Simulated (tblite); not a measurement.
C6H14BNO.
Atom-mapped SMILES: `[CH3:1][C:2]#[N+:3][B@@H-:4]([OH:5])[CH2:6][CH2:7][CH2:8][CH3:9]` (hydrogens: H10, H11, H12 on C1; H13 on B4; H14 on O5; H15, H16 on C6; H17, H18 on C7; H19, H20 on C8; H21, H22, H23 on C9)
Bond orders are those of one Lewis drawing.

Computed with GFN2-xTB (tblite), gas phase: L-BFGS steps from a force-field or distance-geometry start until the largest atomic force falls under 0.01 eV/Å.

Step 108: E = -767.3607 eV
```
atom  x, y, z in Å  |  force x, y, z in eV/Å
C1      3.4337    1.5698   -0.2532    0.001   0.004  -0.002
C2      2.5689    0.4740   -0.5588   -0.044  -0.036  -0.006
N3      1.8593   -0.3934   -0.8080    0.017   0.029   0.011
B4      1.0131   -1.7132   -0.5117    0.001   0.000   0.001
O5      1.9211   -2.5189    0.2464   -0.011   0.005  -0.001
C6     -0.2156   -1.1403    0.4045    0.003   0.000  -0.002
C7     -1.1436   -0.1546   -0.3003    0.005   0.000   0.005
C8     -2.3277    0.2582    0.5743    0.003   0.005  -0.005
C9     -3.2263    1.2713   -0.1255    0.001   0.002   0.000
H10     3.2754    2.3751   -0.9700    0.003   0.006   0.001
H11     4.4724    1.2438   -0.3012   -0.005  -0.011  -0.005
H12     3.2162    1.9310    0.7518    0.001   0.012   0.010
H13     0.7016   -2.1170   -1.5906   -0.007   0.005   0.001
H14     2.3952   -3.1429   -0.2991    0.005  -0.006   0.000
H15     0.1740   -0.6814    1.3159    0.003  -0.001   0.004
H16    -0.8017   -2.0052    0.7214    0.005   0.004  -0.003
H17    -0.5844    0.7423   -0.5856    0.008  -0.021  -0.003
H18    -1.5195   -0.6101   -1.2194    0.006   0.009   0.009
H19    -2.9112   -0.6288    0.8314    0.005   0.002  -0.006
H20    -1.9566    0.6893    1.5078    0.010  -0.007  -0.003
H21    -2.6696    2.1786   -0.3532   -0.007   0.002  -0.011
H22    -3.6054    0.8607   -1.0590   -0.004   0.004   0.004
H23    -4.0739    1.5385    0.5026    0.003  -0.006   0.002
```

Step 109: E = -767.3609 eV
```
atom  x, y, z in Å  |  force x, y, z in eV/Å
C1      3.4253    1.5705   -0.2468    0.001   0.001  -0.008
C2      2.5642    0.4738   -0.5598   -0.036  -0.037  -0.004
N3      1.8593   -0.3959   -0.8140    0.014   0.025   0.012
B4      1.0122   -1.7169   -0.5146    0.014   0.000  -0.015
O5      1.9203   -2.5218    0.2430   -0.006   0.003   0.002
C6     -0.2127   -1.1393    0.4022    0.003   0.002  -0.004
C7     -1.1429   -0.1571   -0.3040   -0.009   0.004   0.005
C8     -2.3219    0.2622    0.5746    0.002   0.003   0.002
C9     -3.2236    1.2730   -0.1252    0.008  -0.007   0.003
H10     3.2687    2.3774   -0.9624    0.002   0.008   0.006
H11     4.4647    1.2463   -0.2916   -0.004  -0.010  -0.003
H12     3.2028    1.9274    0.7587    0.001   0.016   0.007
H13     0.6996   -2.1209   -1.5930   -0.009   0.002   0.002
H14     2.3959   -3.1458   -0.3011   -0.001  -0.001  -0.001
H15     0.1803   -0.6758    1.3093    0.007   0.005   0.015
H16    -0.7968   -2.0024    0.7264   -0.007  -0.004  -0.002
H17    -0.5843    0.7371   -0.5985    0.009  -0.020   0.000
H18    -1.5247   -0.6178   -1.2180    0.007   0.006   0.006
H19    -2.9044   -0.6233    0.8396    0.004   0.009  -0.009
H20    -1.9452    0.6970    1.5043    0.008  -0.004  -0.008
H21    -2.6661    2.1783   -0.3607   -0.021  -0.010  -0.010
H22    -3.6078    0.8565   -1.0545   -0.003   0.017   0.013
H23    -4.0677    1.5443    0.5066    0.016  -0.008  -0.011
```

Task: Estimate the geometry and energy of step 110. (The exact step hangs on the optimiser's Hessian estimate; all steps are aligned on step 109, rigid shifts and turns removed.)

Result: E = -767.3610 eV, largest force 0.027 eV/Å
```
atom  x, y, z in Å  |  force x, y, z in eV/Å
C1      3.4209    1.5717   -0.2438   -0.001   0.000  -0.007
C2      2.5613    0.4744   -0.5591   -0.011  -0.014   0.003
N3      1.8598   -0.3971   -0.8152   -0.007   0.000   0.005
B4      1.0120   -1.7189   -0.5161    0.017   0.002  -0.020
O5      1.9189   -2.5242    0.2418    0.000   0.001   0.002
C6     -0.2118   -1.1397    0.4004    0.005   0.005   0.000
C7     -1.1421   -0.1577   -0.3057   -0.011   0.001   0.006
C8     -2.3182    0.2649    0.5750   -0.002   0.003   0.003
C9     -3.2224    1.2734   -0.1251    0.012  -0.011   0.005
H10     3.2651    2.3790   -0.9592    0.002   0.007   0.010
H11     4.4604    1.2476   -0.2874   -0.003  -0.008  -0.003
H12     3.1968    1.9273    0.7619    0.001   0.016   0.003
H13     0.6998   -2.1219   -1.5948   -0.010   0.000   0.000
H14     2.3950   -3.1486   -0.3015   -0.004   0.002   0.000
H15     0.1823   -0.6755    1.3064    0.009   0.008   0.021
H16    -0.7954   -2.0023    0.7265   -0.013  -0.006  -0.003
H17    -0.5834    0.7348   -0.6044    0.014  -0.015   0.002
H18    -1.5270   -0.6200   -1.2173    0.003   0.001  -0.003
H19    -2.8992   -0.6200    0.8446   -0.002   0.006  -0.007
H20    -1.9385    0.7022    1.5021    0.010   0.000  -0.005
H21    -2.6650    2.1772   -0.3665   -0.023  -0.009  -0.010
H22    -3.6103    0.8528   -1.0509   -0.004   0.019   0.011
H23    -4.0638    1.5477    0.5089    0.018  -0.009  -0.011
```

The energy changes by -0.0001 eV. The first-order estimate −F·Δx gives -0.0002 eV and the mean of the old and new forces, exact on a quadratic surface, -0.0001 eV. The step makes an angle of 85° with the force vector and moves no atom by more than 0.009 Å.

The cost below is that of the whole relaxation. The run took 1.6 s wall on one thread of an Arm Neoverse N1, no GPU (shared host).
